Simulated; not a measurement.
Q: Charge is removed step by step from the 5s1/2 level of the neodymium ion Nd+, starting from [Xe] 4f4 6s1. Level of theory: Dirac Kohn-Sham, PBE, spin-unpolarised, spherical densities, finite nucleus; open shells fill j = l - 1/2 first; Fermi nuclear charge, rms radius 4.9123 fm (a radial shooting solver on a logarithmic mesh with Libxc functionals). At the starting occupation the eigenvalue is -46.302 eV. Estimate the energy to remove one whole electron from this level, the eigenvalue at the end, and how far E(n) bends from a straight line.

A: Delta-SCF 52.272 eV; final eigenvalue -58.458 eV; the deviation from the straight line is -1.522 eV at 0.5 electron removed, the largest on the grid computed. Slater's transition state (half an electron removed) gives 52.219 eV. Integrating minus the eigenvalue over the occupation (Janak's theorem) gives 52.272 eV. The mean slope of the eigenvalue, de/dn, is 12.2 eV per electron.

Run times: 5 timed runs behind this needed 0.16 to 0.17 s of wall time each (median 0.17 s), on one thread (processor not recorded).
